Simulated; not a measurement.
Input:
A basis named .json is the Basis Set Exchange file of that set.

Input:
```yaml
crystal:
  periodic: [false, false, false]
  atoms:
    - {symbol: Zr, position_ang: [-0.00000000, 0.00000000, 0.00000000]}
    - {symbol: F, position_ang: [1.88532173, -0.28673093, -0.17314437]}
    - {symbol: F, position_ang: [-0.88962451, -0.44385382, 1.63651876]}
    - {symbol: F, position_ang: [-0.99569722, 0.73058474, -1.46337439]}
basis:
  gaussian:
    orbitals: def2-TZVPPD.json
    fitting: {mean_field: def2-universal-jkfit, correlation: def2-TZVPPD-RIFIT.json}
magnetization: {spin_polarized: true, initial_magnetization: 1}
correlation: {method: mp2, electrons: outside_noble_gas}
```

Problem. Which total energy does the run end on?

Solution. -346.09250 Eh (RI-MP2/def2-TZVPPD). The basis has 176 functions.

The spin state was set by rule; other spins were not relaxed.
